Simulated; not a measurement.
The numbers below are computed, except where a source is named.
Po, configuration [Hg] 6p4. Level of theory: Dirac Kohn-Sham, PBE, spin-unpolarised, spherical densities, finite nucleus; open shells fill j = l - 1/2 first; Fermi nuclear charge, rms radius 5.5628 fm (a radial shooting solver on a logarithmic mesh with Libxc functionals).

Unscreened Slater integrals over Kohn-Sham orbitals (cm^-1). Large and small components are both included.

integral          value
F0(6p3/2,6p3/2)   66660
F2(6p3/2,6p3/2)   35214
F0(6p3/2,6p1/2)   71398
G2(6p3/2,6p1/2)   36367
F0(6p3/2,6s1/2)   76913
G1(6p3/2,6s1/2)   42775
F0(6p3/2,5d5/2)   84301
F2(6p3/2,5d5/2)   23716
G1(6p3/2,5d5/2)  8043.4
G3(6p3/2,5d5/2)  6954.0
F0(6p1/2,6p1/2)   77537
F0(6p1/2,6s1/2)   85062
G1(6p1/2,6s1/2)   55543
F0(6p1/2,5d5/2)   96128
G3(6p1/2,5d5/2)   11514
F0(6s1/2,6s1/2)   95706
F0(6s1/2,5d5/2)  113890
G2(6s1/2,5d5/2)   23204
F0(5d5/2,5d5/2)  165870
F2(5d5/2,5d5/2)   86935
F4(5d5/2,5d5/2)   58265

Timing: the run behind this took 0.19 s (wall time) on one thread (processor not recorded).
